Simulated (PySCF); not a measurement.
Species: C₆H₄ClNO₂.
SMILES: `O=[N+]([O-])c1ccc(Cl)cc1`

Torsions of this conformer, `[O:1]=[N+:2]([O-:3])[c:4]1[cH:5][cH:6][c:7]([Cl:8])[cH:9][cH:10]1`: O1–N2–C4–C5 1°.

The closed-shell ground state was solved at several levels (PySCF, density fitting, gas phase, non-relativistic). Isolated species at its PBE0-D3(BJ)/def2-SVP geometry, gas phase.

```
            level  basis functions  HOMO (eV)  LUMO (eV)  gap (eV)  dipole (D)
    PBE0/pcSseg-1              197      -8.04      -2.70      5.34        3.08
wB97X-D/def2-SVPD              245      -9.78      -1.13      8.65        3.08
```

Question: What might B3LYP/pcSseg-1 (197 basis functions) give for the same quantities?

Answer: HOMO -7.79 eV, LUMO -2.88 eV, gap 4.91 eV, dipole 3.12 D.

Question: Over all these levels, which gives the widest orbital gap and which the narrowest?

Answer: wB97X-D/def2-SVPD (range-separated hybrid) has the widest, 8.65 eV, and B3LYP/pcSseg-1 (global hybrid, 20 % exact exchange) the narrowest, 4.91 eV. Functional and basis both differ between the two, so the spread mixes both effects.

Question: How far do the dipole and the HOMO energy spread over the levels?

Answer: The dipole runs from 3.08 to 3.12 D (mean 3.09 D) and the HOMO from -9.78 to -7.79 eV.

Wall time of the runs with 14 atoms in the input: B3LYP/pcSseg-1 NMR shielding, 40 s; PBE0/pcSseg-1 NMR shielding, 46 s; TDDFT wB97X-D/def2-SVPD, 6 min. They ran on one thread (processor not recorded). This isn't a like-for-like benchmark.
